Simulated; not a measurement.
Two members of one family (Series CuX(CO)), computed with an electronic-structure code in the gas phase. The two geometries come from different levels. Binding counts from free atoms in the multiplicity of their measured ground term, without zero-point energy. Names give formal oxidation states. The structures are stationary points that may keep the symmetry of their start.

First: Cu(CO)(SH) (singlet, charge 0, r2SCAN-D4/def2-SVP geometry).

```tsv
atom	x (Å)	y (Å)	z (Å)
Cu1	-0.007	0.072	0.264
C2	-1.354	-1.076	0.012
O3	-2.210	-1.808	-0.163
S4	1.591	1.442	0.591
H5	1.980	1.370	-0.705
```

```csv
level,HOMO (eV),LUMO (eV),gap (eV),binding per atom (eV)
PBE-D4/def2-TZVP,-5.54,-3.40,2.14,4.08
B3LYP-D4/6-31G,-6.39,-2.67,3.73,3.74
PBE0-D4/def2-SVP,-6.15,-2.36,3.79,3.91
BHLYP-D4/def2-TZVP,-7.27,-1.52,5.75,3.53
LC-ωPBE/def2-TZVP,-9.02,-0.19,8.83,3.85
```

Metal–donor distances: 1 × C 1.79 Å, 1 × S 2.13 Å.

Second: Cu(CO)(OH) (singlet, charge 0, PBE0-D4/def2-TZVP geometry).

```xyz
5

Cu   -0.140    0.121    0.049
C     0.817   -0.170   -1.421
O     1.433   -0.367   -2.344
O    -1.134    0.472    1.466
H    -0.976   -0.056    2.249
```

Q: Estimate the same table for the second.

A: 
```csv
level,HOMO (eV),LUMO (eV),gap (eV),binding per atom (eV)
PBE-D4/def2-TZVP,-5.85,-3.06,2.79,4.38
B3LYP-D4/6-31G,-6.61,-2.25,4.37,4.09
PBE0-D4/def2-SVP,-6.56,-1.95,4.61,4.13
BHLYP-D4/def2-TZVP,-8.38,-1.16,7.22,3.73
LC-ωPBE/def2-TZVP,-9.84,0.23,10.06,4.15
```

Metal–donor distances: 1 × C 1.78 Å, 1 × O 1.77 Å.

Cost: 18 timed runs behind this (inputs of 5 atoms) took 0.81 to 23 s of wall time each (median 2.2 s), on 4 threads of Arm Neoverse V2 or Intel Xeon at 2.5 GHz. Of these: B3LYP-D4/6-31G single point (2 runs), 0.81 to 1.2 s each; PBE0-D4/def2-TZVP relaxation, 23 s. Each time covers all that its run computed. The hosts were shared, so the times are rough. The program was a development build.
